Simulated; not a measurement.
Computed with an electronic-structure code on PBE0-D4/def2-TZVP structures; ΔE is electronic, products minus reactants. CBS: MP2 limit from def2 TZ/QZ plus the TZ coupled-cluster correction, frozen cores. This one scheme is used for every species. DFT in def2-TZVPP. B3LYP here is the variant with VWN-RPA as its local correlation; programs differ in this. For Se outer-core shells are correlated without core-valence functions, which leaves a few kJ/mol of doubt a bond. Scalar relativity is left out up to krypton. One conformer a species, not always the lowest.

Reaction (ligand exchange at the Al–C bond): `NC#[C][AlH][NH2]` + H₂Se → `[NH2][AlH][SeH]` + `C#CN`

`NC#[C][AlH][NH2]`:

```xyz
10

N    -1.380   -2.173    1.442
C    -0.708   -1.133    0.949
C    -0.054   -0.211    0.492
Al    0.977    1.223   -0.158
N     1.011    1.541   -1.895
H    -1.593   -2.151    2.427
H    -2.121   -2.549    0.872
H     1.817    2.167    0.792
H     1.533    2.283   -2.330
H     0.519    1.003   -2.590
```

H₂Se:

Cartesian coordinates in Å:
```
Se -0.427 0.335 0.417
H -0.114 0.417 -1.014
H 0.542 -0.751 0.598
```

`[NH2][AlH][SeH]`:

Cartesian coordinates in Å:
```
N -1.332 0.387 0.519
Al 0.071 -0.316 -0.283
Se 2.152 0.594 0.202
H -1.315 1.151 1.174
H -2.278 0.069 0.379
H -0.096 -1.519 -1.290
H 2.799 -0.365 -0.702
```

`C#CN`:

Cartesian coordinates in Å:
```
C -1.078 -0.963 -0.017
C -0.138 -0.214 -0.017
N 0.952 0.572 -0.031
H -1.911 -1.622 -0.015
H 0.979 1.249 -0.779
H 1.196 0.978 0.859
```

Q: Is it downhill or uphill in electronic energy at CCSD(T)/CBS, and by how much? (Estimate.)

A: The calculation gave: Downhill: ΔE = -47.4 kJ/mol.

Q: What do these levels give: BLYP-D4, B3LYP-D4, r2SCANh-D4, CAM-B3LYP-D4, revPBE, r2SCAN, PBE0, LC-ωPBE, MP2/def2-SVP, CCSD(T)/def2-SVP, SCS-MP2/def2-TZVPP, CCSD/CBS(def2)? (An estimate is asked.)

A: Computed: BLYP-D4 -37.1, B3LYP-D4 -40.7, r2SCANh-D4 -42.6, CAM-B3LYP-D4 -41.2, revPBE -41.5, r2SCAN -41.1, PBE0 -46.1, LC-ωPBE -48.0, MP2/def2-SVP -43.6, CCSD(T)/def2-SVP -39.8, SCS-MP2/def2-TZVPP -43.2, CCSD/CBS(def2) -48.5 kJ/mol.

Largest T1 diagnostic among the species: 0.013.

From r2SCAN to r2SCAN0 (25 % exact exchange), in def2-TZVPP and without D4, ΔE moves by −4.2 kJ/mol. At CCSD(T), def2-SVP lies +7.6 kJ/mol from the extrapolated value and def2-TZVPP +4.6 kJ/mol.

Wall times of runs on species here (3 to 10 atoms): BLYP-D4/def2-TZVPP single point (4 runs), 0.5 to 3.4 s each; PBE0-D4/def2-TZVPP single point (4 runs), 0.56 to 5.5 s each; B3LYP-D4/def2-TZVPP single point (4 runs), 0.75 to 8.5 s each; LC-wPBE/def2-TZVPP single point (3 runs), 0.72 to 4.6 s each; PBE0-D4/def2-TZVP relaxation (4 runs), 3.7 to 34 s each; PBE0-D4/def2-TZVP vibrational analysis (4 runs), 4.5 s to 3.8 min each. They ran on 2 threads of various AMD EPYC and Arm Neoverse processors (where recorded). Some hosts were shared, so the times are rough. The program was a development build.
